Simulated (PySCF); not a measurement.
Positional isomers: propene hydroxy+silyl. Isolated molecules, 0 K electronic values unless said otherwise. One relaxed conformer stands for each flexible species; it need not be the lowest. Strings in code marks are SMILES. All members: neutral, multiplicity 1. Level: ωB97X-D3(BJ)/def2-TZVP // PBE0-D3(BJ)/def2-TZVP (PySCF), beside PBE-D3(BJ)/def2-TZVP // PBE0-D3(BJ)/def2-TZVP (PySCF) at the same geometries.  Orbital energies are measured against the vacuum level.

```csv
species,"HOMO, PBE (eV)","HOMO, ωB97X-D3(BJ) (eV)"
"`OC/C=C\[SiH3]` (H–O–C–C torsion 73°, O–C–C–C torsion 8°)",-6.46,-10.00
"`C=C([SiH3])CO` (Si–C–C–O torsion -45°, C–C–O–H torsion -59°)",-6.41,-10.19
"`OC/C=C/[SiH3]` (H–O–C–C torsion 58°, O–C–C–C torsion -126°)",-6.37,withheld
"`C=C[C@@H](O)[SiH3]` (C–C–C–Si torsion 120°, Si–C–O–H torsion -66°)",-5.94,-9.51
`C/C(O)=C/[SiH3]` (C–C–O–H torsion 180°),-5.56,-9.06
`C/C=C(\O)[SiH3]` (Si–C–O–H torsion 180°),-5.46,-8.98
"`C=C(O)C[SiH3]` (C–C–O–H torsion 0°, O–C–C–Si torsion -69°)",-5.41,-8.96
"`O/C=C\C[SiH3]` (H–O–C–C torsion 4°, C–C–C–Si torsion -89°)",-5.25,-8.73
```

Question: Fit y = a + b·x, y being the HOMO at the first level, to the 7 complete rows by least squares, with x = the PBE value in eV. Give a, b and the rms residual, and predict the withheld value.

Answer: Means of the 7 rows: x̄ = -5.7843, ȳ = -9.3471 eV. Σ(x − x̄)² = 1.4534 and Σ(x − x̄)(y − ȳ) = 1.652, so b = 1.137 and a = ȳ − b·x̄ = -2.770 eV. The rms residual is 0.069 eV. At x = -6.37 the line gives -10.01 eV. The run for `OC/C=C/[SiH3]` (H–O–C–C torsion 58°, O–C–C–C torsion -126°) gave -10.20 eV, so the line is off by 0.19 eV, more than twice the rms residual.

Codes: PySCF.
